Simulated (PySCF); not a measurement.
# Shieldings and the share of exact exchange

Molecule: `[GeH2]([NH2])[C]#CC=O`, C₃H₅GeNO.

Molfile (atoms numbered from 1):
```
C3H5GeNO
     RDKit          3D

 11 10  0  0  0  0  0  0  0  0999 V2000
   -2.5705    0.2535   -0.0418 N   0  0  0  0  0  0  0  0  0  0  0  0
   -1.3107   -0.8397    0.7025 Ge  0  0  0  0  0  4  0  0  0  0  0  0
    0.4919   -0.2710    0.3398 C   0  0  0  0  0  0  0  0  0  0  0  0
    1.6065    0.1529    0.0729 C   0  0  0  0  0  0  0  0  0  0  0  0
    2.9422    0.6268   -0.2227 C   0  0  0  0  0  0  0  0  0  0  0  0
    3.1795    1.6166   -0.8675 O   0  0  0  0  0  0  0  0  0  0  0  0
   -2.5583    1.2060    0.3145 H   0  0  0  0  0  0  0  0  0  0  0  0
   -2.5420    0.2926   -1.0577 H   0  0  0  0  0  0  0  0  0  0  0  0
   -1.4689   -2.2409    0.1021 H   0  0  0  0  0  0  0  0  0  0  0  0
   -1.4895   -0.8168    2.2245 H   0  0  0  0  0  0  0  0  0  0  0  0
    3.7586   -0.0066    0.2028 H   0  0  0  0  0  0  0  0  0  0  0  0
  1  2  1  0
  2  3  1  0
  3  4  3  0
  4  5  1  0
  5  6  2  0
  1  7  1  0
  1  8  1  0
  2  9  1  0
  2 10  1  0
  5 11  1  0
M  END
```

GIAO shieldings (ppm, equivalent atoms averaged) in PySCF on the PBE0-D3(BJ)/def2-SVP geometry, basis pcSseg-1, gas phase, non-relativistic:

```csv
functional,exact exchange (%),σ(N1),σ(Ge2),σ(C4)
BLYP,0,243.6,1382.1,68.4
BP86,0,247.5,1392.2,72.3
PBE,0,249.0,1398.5,72.3
PBE0,25,256.6,1457.5,76.6
mPW1PW91,25,255.2,1451.3,76.0
BHandHLYP,50,258.8,1501.4,77.2
HF,100,269.2,1615.3,87.2
```

(1) Fit each shielding as a line in the percentage of exact exchange.

(2) What does the line predict for B3LYP (20 %), and what does the run give?

## Answers

(1) σ(N1) = 247.9 + 0.22 x (rms 2.2 ppm); σ(Ge2) = 1393.1 + 2.23 x (rms 5.9 ppm); σ(C4) = 71.3 + 0.16 x (rms 1.5 ppm). The functionals also differ in their semilocal parts, which the line can't hold; Hartree–Fock has no correlation at all.

(2) σ(N1): 252.3 predicted, 250.6 computed; σ(Ge2): 1437.7 predicted, 1429.9 computed; σ(C4): 74.5 predicted, 72.0 computed ppm.

Cost: 8 timed runs behind this (inputs of 11 atoms) took 9.5 to 22 s of wall time each (median 16 s), on one thread of Arm Neoverse V1. Of these: HF/pcSseg-1 NMR shielding, 9.5 s; PBE0/pcSseg-1 NMR shielding, 16 s; B3LYP/pcSseg-1 NMR shielding, 16 s; BHandHLYP/pcSseg-1 NMR shielding, 16 s; PBE/pcSseg-1 NMR shielding, 22 s; BP86/pcSseg-1 NMR shielding, 22 s. The times give a sense of scale, and aren't a controlled comparison. The hosts were shared with other jobs.
